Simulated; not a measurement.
The numbers below are computed, except where a source is named.
Task: Ionisation of Pu27+, [Kr] 4d10 4f14 5s2 5p5, to Pu28+, [Kr] 4d10 4f14 5s2 5p4, under several functionals. Dirac Kohn-Sham, spin-unpolarised, spherical densities, point nucleus; open shells fill j = l - 1/2 first; a radial shooting solver on a logarithmic mesh with Libxc functionals. Known Delta-SCF values: AM05 843.74 eV; OLYP 844.58 eV. What does Wu-Cohen GGA give, and what is its highest occupied eigenvalue?

Result: 843.86 eV by Delta-SCF; the 5p3/2 eigenvalue is -826.93 eV. NIST: 850 eV (theoretical).

Beside tabulated values, note that spin-unpolarised runs miss the spin-polarisation part of the exchange energy of open shells.

Cost: 12 timed runs behind this took 0.19 to 0.2 s of wall time each (median 0.2 s), on one thread of Arm Neoverse N1. The hosts were shared, so the times are rough.
